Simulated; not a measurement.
Reactions of CH7AlOSi (`CO[SiH2][AlH2]`).

Gas-phase electronic energies from the program, PBE0-D4/def2-TZVP geometries. CCSD(T)/CBS is the MP2 limit (def2-TZVPP, def2-QZVPP) plus CCSD(T) − MP2 in def2-TZVPP, frozen cores. This one scheme is used for every species. For As, Ge outer-core shells are correlated without core-valence functions, which leaves a few kJ/mol of doubt a bond. Scalar relativity is left out up to krypton. Each species was taken in one conformer, which may not be the lowest. Close contacts that the SMILES don't draw, and that count in the energies: O···B 1.68 Å in `BCO`.

(1) Order these by ΔE at CCSD(T)/CBS, lowest first. (An estimate is asked.)
A. `CO[SiH2][AlH2]` + H–F → `CO[SiH2]F` + `[AlH3]`
B. `CO[SiH2][AlH2]` + `BCO` → `BCO[SiH2][AlH2]` + CH₃OH
C. `CO[SiH2][AlH2]` + CH₃NH₂ → `C[NH][AlH2]` + `CO[SiH3]`
D. `CO[SiH2][AlH2]` + `[SiH3]B([SiH3])[SiH3]` → `[AlH2][B]([SiH3])[SiH3]` + `CO[SiH2][SiH3]`
E. `CO[SiH2][AlH2]` + `S[SiH2]Cl` → `CO[SiH2]S[SiH2]Cl` + `[AlH3]`
F. `CO[SiH2][AlH2]` + `C[SiH](N)Cl` → `C[SiH](Cl)[NH][AlH2]` + `CO[SiH3]`
G. `CO[SiH2][AlH2]` + `C[BH][GeH3]` → `C[B]([AlH2])[GeH3]` + `CO[SiH3]`
H. `CO[SiH2][AlH2]` + `[SiH3]CB[AsH2]` → `[AlH2][SiH2]BC[SiH3]` + `CO[AsH2]`

Largest T1 diagnostic: 0.015, for `[SiH3]B([SiH3])[SiH3]`.

Answers

(1) A (-158.3 kJ/mol), F (-115.4 kJ/mol), C (-106.7 kJ/mol), E (-79.6 kJ/mol), D (-5.5 kJ/mol), B (+7.5 kJ/mol), G (+17.6 kJ/mol), H (+130.0 kJ/mol).

Wall-clock times of runs on species here: PBE0-D4/def2-TZVP vibrational analysis (16 runs), 1.2 s to 3.5 min each. They ran on 2 to 4 threads of various AMD EPYC, Arm Neoverse and Intel Xeon processors (where recorded), plus one NVIDIA H100 GPU for one of the runs. Some shared hosts and GPUs; development build.
